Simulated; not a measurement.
Consider the ligand exchange at the Hf–C bond: `[CH3][Hf]([F])([F])[F]` + CH₃NH₂ → `C[NH][Hf]([F])([F])[F]` + CH₄.

Program: an electronic-structure code. Geometries: PBE0-D4/def2-TZVP. ΔE: electronic, gas phase. CBS: MP2 limit from def2 TZ/QZ plus the TZ coupled-cluster correction, frozen cores. This one scheme is used for every species. Functionals use def2-TZVPP. HSE06 is defined as in plane-wave codes. Elements past krypton have def2 core potentials. For Hf outer-core shells are correlated without core-valence functions, which leaves a few kJ/mol of doubt a bond. Each species was taken in one conformer, which may not be the lowest.

Task: Is it downhill or uphill in electronic energy at CCSD(T)/CBS, and by how much? (Estimate.)

Result: Computed: Downhill: ΔE = -25.9 kcal/mol.

Task: What do these levels give: HSE06-D4, ωB97M-V, PBE, r2SCANh, r2SCAN0, HF/def2-QZVPP? (An estimate is asked.)

Result: the program gave: HSE06-D4 -25.4, ωB97M-V -25.6, PBE -25.0, r2SCANh -26.1, r2SCAN0 -25.9, HF/def2-QZVPP -26.0 kcal/mol.

Largest T1 diagnostic among the species: 0.016.

At CCSD(T), def2-SVP lies −4.2 kcal/mol from the extrapolated value and def2-TZVPP −0.8 kcal/mol. The D4 term adds −0.8 kcal/mol with B3LYP and −0.5 kcal/mol with PBE0; it sums over pairs of atoms, weighted by their polarisabilities, and B3LYP, whose exchange is more repulsive, gets the larger term. Leaving LDA and LC-ωPBE aside and taking each functional with its dispersion term where it has one, the values, not all of them listed here, spread over 1.6 kcal/mol, from BLYP-D4 to HSE06-D4.

B3LYP here is the variant with VWN-RPA as its local correlation; programs differ in this.

Wall times of runs on species here (5 to 10 atoms): BLYP-D4/def2-TZVPP single point (4 runs), 0.25 to 2.4 s each; CCSD(T)/def2-SVP single point (4 runs), 0.2 to 21 s each; MP2/def2-QZVPP single point (3 runs), 4.9 to 23 s each; CCSD(T)/def2-TZVPP single point (4 runs), 0.55 s to 9 min each. They ran on 2 to 4 threads of Arm Neoverse V2 (where recorded). Some hosts were shared, so the times are rough. The program was a development build.
